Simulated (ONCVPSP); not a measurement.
Cutoff test, nobelium, ONCV

```json
{"Element": "No", "Generator": "ONCVPSP 4.0.1", "Type": "optimised norm-conserving Vanderbilt (ONCV)", "Functional": "LDA (Perdew-Wang 92)", "Relativity": "fully relativistic", "Frozen core": "[Xe] 4f14 5d10", "Valence charge": "24", "Reference configuration": "5f14 6s2 6p6 6d0.5 7s1.5", "Partial waves": "6s+7s: rc 1.60 bohr, ncon 3, nbas 6, qcut 5.9 1/bohr, 2 projectors; 6p: rc 1.55 bohr, ncon 5, nbas 10, qcut 5.8 1/bohr, 2 projectors, debl 0.8 Ha; 6d: rc 4.00 bohr, ncon 4, nbas 9, qcut 3.7 1/bohr, 3 projectors, debl 3.2 Ha; 5f: rc 1.40 bohr, ncon 4, nbas 8, qcut 10.4 1/bohr, 2 projectors, debl 2.1 Ha", "Local potential": "polynomial inside 1.05 bohr (lpopt 5, dvloc0 2 Ha)", "Core correction": "none"}
```

Open shells are filled in proportion to 2j + 1.

In the p channel the program set the typed energies aside and used -0.827, 0.250 Ha (j = l + 1/2; the other j can differ).

**Question.** For each optimised wave give the share of its norm inside rc, the residual kinetic energy above qcut (Ha) and the cutoffs (Ha) for errors of 10, 1, 0.1 and 0.01 mHa per electron.

**Answer.**

```csv
wave,norm inside rc,residual KE,10 mHa,1 mHa,0.1 mHa,0.01 mHa
6s,0.853,3.5e-04,12.5,15.8,36.5,79.5
7s,0.035,1.0e-04,9.4,14.0,17.5,38.4
6p j=3/2,0.478,2.0e-03,13.2,21.2,109.2,136.7
p projector 2 j=3/2,0.080,6.6e-04,9.9,15.9,70.8,165.8
6p j=1/2,0.716,5.6e-03,14.7,78.7,135.3,149.3
p projector 2 j=1/2,0.063,1.3e-03,6.6,17.6,50.4,123.6
6d j=5/2,0.493,4.9e-07,2.9,4.2,5.1,5.9
d projector 2 j=5/2,0.203,4.2e-04,5.4,6.4,17.6,26.0
d projector 3 j=5/2,0.164,1.5e-01,13.0,20.3,28.4,49.0
6d j=3/2,0.623,8.1e-07,3.3,4.5,5.3,6.2
d projector 2 j=3/2,0.207,6.2e-04,5.6,7.1,21.4,26.9
d projector 3 j=3/2,0.167,1.6e-01,13.1,20.5,26.5,42.8
5f j=7/2,0.788,4.7e-04,45.1,52.1,120.4,151.2
f projector 2 j=7/2,0.049,2.4e-04,41.2,49.7,60.1,137.2
5f j=5/2,0.816,5.5e-04,45.5,52.6,123.5,153.9
f projector 2 j=5/2,0.048,2.7e-04,41.6,50.2,66.7,144.3
```

The occupied waves need 79 Ha and 135 Ha for 1 and 0.1 mHa. Note: ghosts flagged at negative energy: s at -180.1 eV; GHOST(+) flagged for p3/2 at 6.9 eV, d5/2 at 26.1 eV, d3/2 at 47.9 eV, p1/2 at 120.3 eV, d5/2 at 180.3 eV and 1 more. A true bound ghost makes a file unfit for plane-wave use. 3 of 4 tests not solved or not reliable.

The ONCVPSP run behind this took 14 s (wall time) on one thread (processor not recorded).
